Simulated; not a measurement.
**Worked example: the barrier**

An elementary step of C$_{2}$H$_{6}$BF, closed shell (C₂H₆BF ([CH3][B]([CH3])[F]) → CH₂BF ([CH2][B][F]) + CH₄; bonds formed: C2–H4; bonds broken: B1–C2, C3–H4). “Start” is the structure reached by relaxing down from the saddle towards the reactants; PBE0-D4/def2-TZVP structures. The saddle:

B1  (-0.547, 0.318, -0.367)
C2  (0.902, 0.558, 0.617)
C3  (-0.808, -1.024, -0.798)
H4  (-0.172, -0.285, 0.721)
F5  (-1.242, 1.468, -0.415)
H6  (1.639, -0.242, 0.665)
H7  (1.269, 1.322, -0.074)
H8  (0.767, 1.036, 1.587)
H9  (-1.717, -1.332, -1.307)
H10  (-0.092, -1.820, -0.628)
(Å)

Program: an electronic-structure code. Basis: def2-TZVPP and def2-QZVPP. Cores are frozen in the correlated methods.

Energies in eV:

| quantity | saddle | start |
| --- | --- | --- |
| Hartree–Fock, triple zeta (X = 3) | -5533.88544 | -5538.00447 |
| Hartree–Fock, quadruple zeta (X = 4) | -5534.14735 | -5538.25981 |
| MP2 correlation, X = 3 | -19.92134 | -19.12735 |
| MP2 correlation, X = 4 | -21.36683 | -20.56905 |
| CCSD(T) correlation, X = 3 | -21.52490 | -20.76763 |

Question: Work out the barrier at the basis limit: extrapolate Hartree–Fock as E(X) = E∞ + A exp(−7.88 √X) and the MP2 correlation as E(X) = E∞ + B X^−2.97 (the exponents that Neese and Valeev fitted for def2-TZVPP and QZVPP), then add CCSD(T) − MP2 in triple zeta.

Answer: Each step is linear, so take the differences first (saddle − start): Hartree–Fock 4.11903 (X = 3) and 4.11246 (X = 4); MP2 correlation -0.79399 and -0.79778; CCSD(T) correlation -0.75727.
Two points give E∞ = E(4) + w [E(4) − E(3)], with w = 1/(exp(7.88 (2 − √3)) − 1) = 0.1377 for Hartree–Fock and w = 1/((4/3)^2.97 − 1) = 0.7407 for the correlation.
Hartree–Fock: 4.11246 + 0.1377 × (-0.00657) = 4.1116 eV.
MP2 correlation: -0.79778 + 0.7407 × (-0.00379) = -0.8006 eV.
CCSD(T) − MP2: -0.75727 − (-0.79399) = 0.0367 eV.
Sum: 4.1116 + (-0.8006) + 0.0367 = 3.3477 eV, or 77.20 kcal/mol. Plain CCSD(T) in triple zeta gives 3.3618 eV, so the larger basis shifts the result by -0.0141 eV.

No T1 diagnostic of these runs exceeds 0.013.

Labels in which every atom is bracketed show which atoms are joined, not bond orders.

For scale, one of the runs: CCSD(T)/def2-TZVPP, 208 basis functions, launched by `dft run in.yaml --threads 4 --pin off --events-out ev --progress --plain --max-ram 9574MiB`. Time: 48 s of wall clock on 4 CPU threads of an Arm Neoverse V1; the host was shared. Peak host memory: 3 GiB.
